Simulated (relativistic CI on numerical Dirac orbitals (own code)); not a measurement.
Radial Dirac CI calculation of Bi⁵¹⁺.

Command:

```sh
python run_levels.py task.json out
```

Input:

```
atom Bi  Z=83  charge=51  electrons=32
nucleus A=209  rms_radius_fm=5.5211
hamiltonian dirac-coulomb  breit=on  qed=on  c_scale=1
orbitals kli  potential=per-configuration
slater_scale 1
correlation none
mixing on
grid step=0.0125 r_max=2.9
scf mixing=0.4 start=green max_iterations=74 tolerance=1e-14 node_fill=0.05
configurations
  [Ar] 3d10 4s2 4p2
  [Ar] 3d10 4s 4p3
end
```

Output:

```
SCF 1: [Ar] 3d10 4s2 4p2
 iter      energy (Ha)   residual   last orbital (Ha)
    1    -19417.482939   7.59e+00   -151.33664
    2    -19554.246356   4.32e+00   -130.65166
    3    -19617.466440   2.15e-01   -107.24142
    4    -19617.698397   1.37e-01   -107.31388
    5    -19617.770362   1.06e-03   -106.72520
    6    -19617.770375   1.50e-04   -106.72753
    7    -19617.770372   1.48e-05   -106.72711
    8    -19617.770371   3.04e-07   -106.72716
    9    -19617.770371   2.09e-07   -106.72716
   10    -19617.770371   3.85e-10   -106.72716
   11    -19617.770371   3.76e-11   -106.72716
   12    -19617.770371   2.20e-12   -106.72716
   13    -19617.770371   2.24e-12   -106.72716
   14    -19617.770371   5.03e-12   -106.72716
   15    -19617.770371   1.41e-12   -106.72716
   16    -19617.770371   1.53e-12   -106.72716
   17    -19617.770371   9.37e-13   -106.72716
   18    -19617.770371   1.02e-13   -106.72716
   19    -19617.770371   4.63e-14   -106.72716
   20    -19617.770371   2.27e-14   -106.72716
   21    -19617.770371   1.14e-14   -106.72716
   22    -19617.770371   7.60e-15   -106.72716
SCF 2: [Ar] 3d10 4s 4p3
 iter      energy (Ha)   residual   last orbital (Ha)
    1    -19407.479837   7.60e+00   -151.33664
    2    -19544.977731   4.33e+00   -130.56406
    3    -19608.435239   2.15e-01   -107.08170
    4    -19608.669039   1.35e-01   -107.16398
    5    -19608.738461   1.01e-03   -106.57262
    6    -19608.738475   1.50e-04   -106.57474
    7    -19608.738473   1.32e-05   -106.57429
    8    -19608.738473   3.05e-07   -106.57433
    9    -19608.738473   2.09e-07   -106.57433
   10    -19608.738473   1.06e-10   -106.57433
   11    -19608.738473   4.13e-11   -106.57433
   12    -19608.738473   4.68e-12   -106.57433
   13    -19608.738473   6.50e-12   -106.57433
   14    -19608.738473   1.94e-12   -106.57433
   15    -19608.738473   1.56e-12   -106.57433
   16    -19608.738473   4.62e-13   -106.57433
   17    -19608.738473   1.49e-13   -106.57433
   18    -19608.738473   2.77e-14   -106.57433
   19    -19608.738473   3.15e-14   -106.57433
   20    -19608.738473   2.46e-14   -106.57433
   21    -19608.738473   3.71e-14   -106.57433
   22    -19608.738473   3.45e-14   -106.57433
   23    -19608.738473   2.70e-14   -106.57433
   24    -19608.738473   2.47e-14   -106.57433
   25    -19608.738473   1.04e-14   -106.57433
   26    -19608.738473   1.35e-14   -106.57433
   27    -19608.738473   7.24e-15   -106.57433
orbital energies (Ha): 3s -241.8958  3p1/2 -231.8205  3p3/2 -211.8991  3d3/2 -195.8671  3d5/2 -191.5802  4s -117.8494  4p1/2 -113.4480  4p3/2 -106.7272
configuration averages (Ha): Dirac-Coulomb, Breit, QED
  4s2 4p2                     -19617.770371   24.687150   17.838842
  4s 4p3                      -19608.738473   24.704610   17.765679
levels: no., configuration, term, J, E (cm-1), weight
   1 4s2 4p2                3P   0                0.0  0.69
   2 4s2 4p2                3P   1          1393462.9  1.00
   3 4s2 4p2                1D   2          1438141.2  0.64
   4 4s 4p3                 3P*  2          2366616.4  0.47
   5 4s 4p3                 3D*  1          2536872.2  0.34
   6 4s2 4p2                3P   2          2868575.1  0.64
   7 4s2 4p2                1S   0          2963355.5  0.69
   8 4s 4p3                 5S*  2          3709153.8  0.49
   9 4s 4p3                 3D*  3          3817605.2  1.00
  10 4s 4p3                 3P*  0          3886277.0  1.00
  11 4s 4p3                 3P*  1          3961400.9  0.39
  12 4s 4p3                 3S*  1          3984562.0  0.33
  13 4s 4p3                 1D*  2          3994852.9  0.74
  14 4s 4p3                 3P*  2          5294793.9  0.51
lowest total energy -19583.955302 Ha
end: converged
```

Against the reference input this run has: SCF tolerance 1e-14. The reference run ends at -19583.955302 Ha with Breit and QED terms. The iteration limit was 74 against 150. The change (SCF tolerance 1e-14) leaves the energy and the levels as they were.
